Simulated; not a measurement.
Kinetic energies: the exact non-interacting value of the Kohn-Sham orbitals and orbital-free approximations, as 100 (|E| - |E exact|)/|E exact|, negative where the magnitude is too small. Species: Po+ [Hg] 6p3; Cd [Kr] 4d10 5s2; Mn [Ar] 3d5 4s2. Method: non-relativistic Kohn-Sham, exchange-only LDA, spin-polarised, spherical densities, point nucleus; computed with a radial shooting solver on a logarithmic mesh with Libxc functionals. Every spin shell is full or empty, so the densities are truly spherical. Functionals are evaluated on that one density, not self-consistently.

[
 {"functional": "exact (hartree)", "Po+": "20662.2", "Cd": "5457.82", "Mn": "1146.58"},
 {"functional": "Thomas-Fermi", "Po+": "-4.53", "Cd": "-5.35", "Mn": "-6.64"},
 {"functional": "von Weizsacker", "Po+": "-65.20", "Cd": "-57.93", "Mn": "-47.35"},
 {"functional": "LC94", "Po+": "+0.03", "Cd": "+0.07", "Mn": "-0.04"},
 {"functional": "APBEK", "Po+": "+0.05", "Cd": "+0.13", "Mn": "+0.07"},
 {"functional": "revAPBEK", "Po+": "+0.19", "Cd": "+0.31", "Mn": "+0.34"},
 {"functional": "Perdew 92", "Po+": "-0.66", "Cd": "-0.67", "Mn": "-0.78"},
 {"functional": "Thakkar", "Po+": "-0.79", "Cd": "-0.56", "Mn": "-0.41"},
 {"functional": "Pearson", "Po+": "-0.82", "Cd": "-0.93", "Mn": "-1.35"},
 {"functional": "LKT", "Po+": "+15.61", "Cd": "+19.46", "Mn": "+25.36"},
 {"functional": "DePristo-Kress", "Po+": "-0.19", "Cd": "-0.09", "Mn": "-0.11"},
 {"functional": "Ernzerhof", "Po+": "-0.46", "Cd": "-0.40", "Mn": "-0.35"}
]

Run times: 3 timed runs behind this needed 0.25 to 0.47 s of wall time each, on one thread (processor not recorded).
